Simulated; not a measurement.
Th XI, 80 electrons, occupied as [Hg]. Calculated with a radial shooting solver on a logarithmic mesh with Libxc functionals: Dirac Kohn-Sham, LDA (Slater exchange, Perdew-Wang correlation), spin-unpolarised, spherical densities, finite nucleus; Fermi nuclear charge, rms radius 5.7848 fm.

Spin-orbit splittings of the eigenvalues, e(l+1/2) - e(l-1/2), with zeta = 2 splitting/(2l+1) and mean radii in bohr:

[
 {"shell": "2p", "occ.": "6", "splitting (eV)": "3429", "zeta (eV)": "2286", "<r> j=l-1/2": "0.04747", "<r> j=l+1/2": "0.05742"},
 {"shell": "3p", "occ.": "6", "splitting (eV)": "785.3", "zeta (eV)": "523.5", "<r> j=l-1/2": "0.1431", "<r> j=l+1/2": "0.1610"},
 {"shell": "3d", "occ.": "10", "splitting (eV)": "161.3", "zeta (eV)": "64.53", "<r> j=l-1/2": "0.1390", "<r> j=l+1/2": "0.1444"},
 {"shell": "4p", "occ.": "6", "splitting (eV)": "202.8", "zeta (eV)": "135.2", "<r> j=l-1/2": "0.3303", "<r> j=l+1/2": "0.3665"},
 {"shell": "4d", "occ.": "10", "splitting (eV)": "37.56", "zeta (eV)": "15.02", "<r> j=l-1/2": "0.3642", "<r> j=l+1/2": "0.3752"},
 {"shell": "4f", "occ.": "14", "splitting (eV)": "9.591", "zeta (eV)": "2.740", "<r> j=l-1/2": "0.3671", "<r> j=l+1/2": "0.3725"},
 {"shell": "5p", "occ.": "6", "splitting (eV)": "47.46", "zeta (eV)": "31.64", "<r> j=l-1/2": "0.7243", "<r> j=l+1/2": "0.8011"},
 {"shell": "5d", "occ.": "10", "splitting (eV)": "7.203", "zeta (eV)": "2.881", "<r> j=l-1/2": "0.8944", "<r> j=l+1/2": "0.9196"}
]

Run time: the calculation behind this took 0.17 s of wall time on one thread (processor not recorded).
